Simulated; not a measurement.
Be(SMe)2 (C₂H₆BeS₂): single points at one geometry.

```yaml
crystal:
  periodic: [false, false, false]
  atoms:
    - {symbol: Be, position_ang: [0.949315, 0.420117, 0.008698]}
    - {symbol: S, position_ang: [1.047460, 0.176650, 1.895242]}
    - {symbol: C, position_ang: [0.451419, -1.565308, 2.080689]}
    - {symbol: H, position_ang: [-0.502610, -1.735455, 1.548051]}
    - {symbol: H, position_ang: [0.286381, -1.730784, 3.162084]}
    - {symbol: H, position_ang: [1.213599, -2.282755, 1.723505]}
    - {symbol: S, position_ang: [0.863653, 0.668787, -1.877782]}
    - {symbol: C, position_ang: [-0.823242, 1.400795, -2.084090]}
    - {symbol: H, position_ang: [-1.598845, 0.806027, -1.566861]}
    - {symbol: H, position_ang: [-1.040322, 1.396841, -3.168939]}
    - {symbol: H, position_ang: [-0.846808, 2.445095, -1.720608]}
basis:
  gaussian: {orbitals: def2-TZVP, initial_orbitals: start.molden}
hamiltonian: {xc: pbe0, dispersion: d4}
scf: {omitted_lower_state_checks: [starts]}
output: {forces: true, orbitals: {seedname: orbitals}}
```

The file start.molden holds the orbitals of an earlier run on this structure, at another level or in another basis.

```sh
$ dft run in.yaml --threads 2 --pin off --events-out ev --progress --plain --max-ram 4352MiB
```

Output, abridged:

```
Functional definition: PBE0
1307 factors; their error is unknown
mean field evaluation 1: about -24233.7482 eV, gradient 1.3e2 eV
mean field evaluation 2: about -24236.4466 eV, gradient 3.4e0 eV
mean field evaluation 4: about -24236.5128 eV, gradient 3.4e-1 eV
mean field evaluation 8: about -24236.5130 eV, gradient 1.8e-5 eV
mean field -24236.51296703 eV, -890.6754234400 hartree, gradient 1.8e-5 eV, S^2 0.000000; 0 other end points of the search recorded, 0 dependent functions left out
reference -24236.51300271 eV, -890.6754247509 hartree; 27, 27 occupied and 164, 164 virtual orbitals, 1307 factors
Total energy: -24236.69927863 eV, -890.6822702649 hartree
Atom 0 at     0.949315     0.420117     0.008698 Å, force    -0.027155    -0.012177    -0.000377 eV/Å
Atom 1 at     1.047460     0.176650     1.895242 Å, force    -0.160302    -0.403463    -0.104224 eV/Å
Atom 2 at     0.451419    -1.565308     2.080689 Å, force    -0.047583    -0.185687     0.053023 eV/Å
Atom 3 at    -0.502610    -1.735455     1.548051 Å, force     0.499558     0.125865     0.259157 eV/Å
Atom 4 at     0.286381    -1.730784     3.162084 Å, force     0.088432     0.110867    -0.546358 eV/Å
Atom 5 at     1.213599    -2.282755     1.723505 Å, force    -0.383190     0.399622     0.167375 eV/Å
Atom 6 at     0.863653     0.668787    -1.877782 Å, force    -0.407699     0.152117     0.099217 eV/Å
Atom 7 at    -0.823242     1.400795    -2.084090 Å, force    -0.168687     0.090120    -0.055002 eV/Å
Atom 8 at    -1.598845     0.806027    -1.566861 Å, force     0.433128     0.286673    -0.250901 eV/Å
Atom 9 at    -1.040322     1.396841    -3.168939 Å, force     0.133126    -0.012546     0.548420 eV/Å
Atom 10 at    -0.846808     2.445095    -1.720608 Å, force     0.040372    -0.551390    -0.170328 eV/Å
Dipole moment:    -0.377647    -0.167000    -0.003442 e Å
Checks for a lower state left out: starts
```

Hardware: 2 threads of Arm Neoverse V2 on a shared host. Wall time 5.5 s.

The first input with `hamiltonian: {xc: {name: revPBE}, dispersion: d4}`, `output: {orbitals: {seedname: orbitals}}` (abridged; 2.6 s):

```
Functional definition: revPBE
mean field -24242.84935318 eV, -890.9082813360 hartree, gradient 1.8e-5 eV, S^2 0.000000
Total energy: -24243.50423616 eV, -890.9323478416 hartree
Checks for a lower state left out: starts
```

The first input with `hamiltonian: {xc: pbe}`, `correlation: {method: rpa}` and without the key `output` (abridged; 6 s):

```
Functional definition: PBE
mean field -24234.17577439 eV, -890.5895331946 hartree, gradient 2.5e-6 eV, S^2 0.000000
12 core orbitals not correlated: weight in the atoms' cores, before any rotation towards them, 1.000 or more for the frozen orbitals, at most 0.000 for the correlated occupied ones
Total energy: -24226.10523247 eV, -890.2929462493 hartree
Checks for a lower state left out: starts
```

The first input with `correlation: {method: mp2}`, `output: {orbitals: {seedname: orbitals}}` and without the key `hamiltonian` (abridged; 2.6 s):

```
Functional definition: HF
mean field -24192.46245392 eV, -889.0565969415 hartree, gradient 3.5e-6 eV, S^2 0.000000
12 core orbitals not correlated: weight in the atoms' cores, before any rotation towards them, 1.000 or more for the frozen orbitals, at most 0.000 for the correlated occupied ones
second order -20.32358442 eV of doubles, -0.00000000 eV of singles
Total energy: -24212.78603834 eV, -889.8034748930 hartree
Checks for a lower state left out: starts
```

As the first input, with `hamiltonian: {xc: pbe, dispersion: d4}`, `output: {orbitals: {seedname: orbitals}}` (abridged; 2.6 s):

```
Functional definition: PBE
mean field -24234.17585019 eV, -890.5895359800 hartree, gradient 1.8e-5 eV, S^2 0.000000
Total energy: -24234.39373531 eV, -890.5975431106 hartree
Checks for a lower state left out: starts
```

Geometry: PBE-D4/def2-SVP.

Correlated methods freeze 12 core orbitals.
